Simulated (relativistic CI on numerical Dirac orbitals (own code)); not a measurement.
Method of calculation: Dirac-Coulomb-Breit CI, separate exchange-only KLI orbitals for each configuration, a model potential for QED, unscaled Slater integrals (own radial code, finite nucleus).

Configuration list (outside the closed core [Ar]): 3d10 4s2, 3d10 4s 4p, 3d10 4p2, 3d10 4s 4d, 3d10 4s 4f, 3d10 4d2, 3d10 4f2, 3d10 4p 4d, 3d10 4p 4f, 3d10 4d 4f, 3d10 4s 5s, 3d10 4s 5p, 3d10 4s 5d, 3d10 4s 5f, 3d10 4s 5g, 3d9 4s2 4p, 3d10 4s 6s, 3d10 4s 6p, 3d10 4s 6d, 3d10 4s 6f, 3d9 4s2 4d, 3d10 4s 7s, 3d9 4s2 4f, 3d9 4s2 5s, 3d9 4s2 5p, 3d9 4s2 5d. Double excitations out of closed p, d and f shells are left out; levels of such configurations are missing from the list, as are those of other unlisted configurations, and high levels can miss mixing partners. These lack a partner that the ground configuration has and come out too high: 3d9 4s2 4p, 3d9 4s2 4d, 3d9 4s2 4f, 3d9 4s2 5s, 3d9 4s2 5p.

At this charge energies of transitions that change n are usually good to better than 1 %, and those within a shell (Δn = 0) to a few per cent.

Outline of the computed level scheme of Mc LXXXVI. Lowest level of each configuration: 3d10 4s2 1S_0 at 0.00 eV; 3d10 4s 4p 3P°_0 at 192.11 eV; 3d10 4p2 3P_0 at 436.57 eV; 3d10 4s 4d 3D_1 at 1649.59 eV; 3d10 4p 4d 3F°_2 at 1851.85 eV; 3d10 4s 4f 3F°_2 at 2159.35 eV; 3d10 4p 4f 3G_3 at 2370.29 eV; 3d10 4d2 3F_2 at 3313.25 eV; 3d10 4s 5s 3S_1 at 3513.96 eV.

Some strong electric-dipole decays among the lowest 45 levels: 3d10 4s 5s 1S_0 → 3d10 4s 4p 1P°_1 (1.1e+14 s⁻¹); 3d10 4s 5s 3S_1 → 3d10 4s 4p 3P°_2 (9.2e+13 s⁻¹); 3d10 4d2 3P_0 → 3d10 4p 4d 3D°_1 (8.3e+13 s⁻¹); 3d10 4p2 1S_0 → 3d10 4s 4p 1P°_1 (7.1e+13 s⁻¹); 3d10 4s 4d 3D_2 → 3d10 4s 4p 3P°_1 (5.7e+13 s⁻¹); 3d10 4p 4d 3D°_1 → 3d10 4p2 3P_0 (5.6e+13 s⁻¹); 3d10 4p 4d 3F°_3 → 3d10 4s 4d 3D_2 (5.0e+13 s⁻¹); 3d10 4s 4p 1P°_1 → 3d10 4s2 1S_0 (4.9e+13 s⁻¹).

LS names give the leading component of a level, which can be under half, so a name can repeat, a term be missing and a line seem to break the LS rules.

Timing: the calculation behind this needed 3.4 s (wall time) on one thread of Intel Xeon Platinum 8259CL (Skylake/Cascade Lake). The host was shared, so the time is rough.
